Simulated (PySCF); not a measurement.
C3H6BNO, SMILES CB(O)CC#N. Heavy atoms are numbered as in [CH3:1][B:2]([OH:3])[CH2:4][C:5]#[N:6]. Hydrogens are named by the atom that carries them.

The structure is a stationary point at ωB97X-D3(BJ)/def2-SVP. This is a generated structure with no PubChem entry under its InChIKey; it may be hypothetical. One conformer was computed; it need not be the lowest.

Computed with PySCF with PBE/def2-TZVP.

Atomic charges (e), one atom of each kind:

```json
[
 {"atom": "C1 (CH3)", "IAO": "-0.60", "Löwdin": "-0.26", "meta-Löwdin": "-0.48"},
 {"atom": "B2", "IAO": "0.41", "Löwdin": "-0.71", "meta-Löwdin": "0.33"},
 {"atom": "O3 (OH)", "IAO": "-0.48", "Löwdin": "___", "meta-Löwdin": "-0.45"},
 {"atom": "C4 (CH2)", "IAO": "-0.47", "Löwdin": "-0.19", "meta-Löwdin": "-0.36"},
 {"atom": "C5", "IAO": "0.14", "Löwdin": "-0.21", "meta-Löwdin": "0.10"},
 {"atom": "N6", "IAO": "-0.27", "Löwdin": "___", "meta-Löwdin": "-0.24"},
 {"atom": "H on C1", "IAO": "0.17", "Löwdin": "___", "meta-Löwdin": "0.14"},
 {"atom": "H on O3", "IAO": "0.37", "Löwdin": "0.21", "meta-Löwdin": "0.35"},
 {"atom": "H on C4", "IAO": "0.20", "Löwdin": "___", "meta-Löwdin": "0.17"}
]
```

Fill in the missing entries. (Estimate from the structure and the level; the computed values follow.)


- O3 (OH), Löwdin: 0.26
- N6, Löwdin: 0.05
- H on C1, Löwdin: 0.15
- H on C4, Löwdin: 0.19

Computed Mayer and Wiberg (Löwdin basis) orders of the bonds:
| bond | Mayer | Wiberg |
|---|---|---|
| C1–B2 | 1.06 | 1.32 |
| B2–O3 | 1.51 | 2.05 |
| B2–C4 | 0.95 | 1.11 |
| C4–C5 | 1.03 | 1.32 |
| C5–N6 | 3.11 | 3.30 |
